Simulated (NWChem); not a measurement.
Species: BH₃OCl₂; SMILES of its parts ClBCl.O

```xyz
7

B      0.1828     0.6039     0.0000
H      0.3554     1.8011     0.0000
Cl    -0.5356    -0.0794    -1.5497
Cl    -0.5356    -0.0794     1.5497
O      1.7044    -0.0935     0.0000
H      1.6523    -0.6865    -0.7887
H      1.6523    -0.6865     0.7887
```
Atoms are numbered in this order, from 1.

Program: NWChem. Structure relaxed at the PBE-D3(BJ)/def2-SVP level. Level SCAN/def2-SVP: energy and gradient on several grids; changes count from the extra-fine grid, which is no exact limit either.

| grid | size of the energy change (μHa) | largest change of a gradient component (μHa/bohr) | time, medium = 1 (rough) |
|---|---|---|---|
| xcoarse | 4000 | 5000 | about 1 |
| coarse | 8000 | 1000 | about 1 |
| medium | 1000 | 500 | about 1 |
| fine | 300 | 300 | 2 |
| xfine | < 10 | < 30 | 3 |
